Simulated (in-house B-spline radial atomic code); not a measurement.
## Ionising Po with different functionals

Computed with an all-electron radial atomic-structure program (B-spline basis): scalar-relativistic (spin-free X2C) Hamiltonian, Fermi nucleus of rms radius 5.5628 fm, spin-polarised at highest spin, spherical fractional occupations for the functionals, the average over the highest-spin determinants for Hartree-Fock. The ionisation energy is the difference of two self-consistent energies, [Xe] 4f14 5d10 6s2 6p4 → [Xe] 4f14 5d10 6s2 6p3, without Breit or QED terms; ε is the level of the shell that loses the electron (its least bound occupied spin orbital). There is no spin-orbit coupling in this Hamiltonian.

Hybrids are left out here: with spherical fractional occupations of an open shell their exact exchange keeps a self-interaction that integer-occupation calculations don't have.

```json
{"method": "Hartree-Fock", "rung": "Hartree-Fock", "ΔSCF (eV)": "7.13", "-ε(6p) (eV)": "7.66"}
{"method": "LDA VWN5", "rung": "LDA", "ΔSCF (eV)": "8.65", "-ε(6p) (eV)": "5.26"}
{"method": "LDA PW92", "rung": "LDA", "ΔSCF (eV)": "8.66", "-ε(6p) (eV)": "5.27"}
{"method": "LDA exchange-only", "rung": "LDA", "ΔSCF (eV)": "7.11", "-ε(6p) (eV)": "3.94"}
{"method": "PBE", "rung": "GGA", "ΔSCF (eV)": "8.25", "-ε(6p) (eV)": "4.94"}
{"method": "PBEsol", "rung": "GGA", "ΔSCF (eV)": "8.25", "-ε(6p) (eV)": "4.97"}
{"method": "BLYP", "rung": "GGA", "ΔSCF (eV)": "8.36", "-ε(6p) (eV)": "4.95"}
{"method": "RPBE", "rung": "GGA", "ΔSCF (eV)": "8.12", "-ε(6p) (eV)": "4.83"}
{"method": "PW91", "rung": "GGA", "ΔSCF (eV)": "8.32", "-ε(6p) (eV)": "5.00"}
{"method": "BP86", "rung": "GGA", "ΔSCF (eV)": "8.45", "-ε(6p) (eV)": "5.12"}
{"method": "AM05", "rung": "GGA", "ΔSCF (eV)": "8.20", "-ε(6p) (eV)": "4.91"}
{"method": "OLYP", "rung": "GGA", "ΔSCF (eV)": "7.91", "-ε(6p) (eV)": "4.59"}
{"method": "TPSS", "rung": "meta-GGA", "ΔSCF (eV)": "8.17", "-ε(6p) (eV)": "4.90"}
{"method": "SCAN", "rung": "meta-GGA", "ΔSCF (eV)": "8.21", "-ε(6p) (eV)": "5.03"}
{"method": "r2SCAN", "rung": "meta-GGA", "ΔSCF (eV)": "7.92", "-ε(6p) (eV)": "4.84"}
{"method": "revTPSS", "rung": "meta-GGA", "ΔSCF (eV)": "8.15", "-ε(6p) (eV)": "4.88"}
```

Task: How do they compare with the NIST value?

Result: NIST lists 8.418 eV (measured, ground level to ground level). Errors run from -1.31 to +0.24 eV; BP86 is closest (+0.03 eV), but part of that can be cancellation, since the calculations leave out spin-orbit coupling, Breit-QED terms, multiplet and fine-structure energies. Hartree-Fock also lacks correlation.

Cost: 16 timed runs behind this took 0.49 to 0.84 s of wall time each (median 0.54 s), on one thread (processor not recorded).
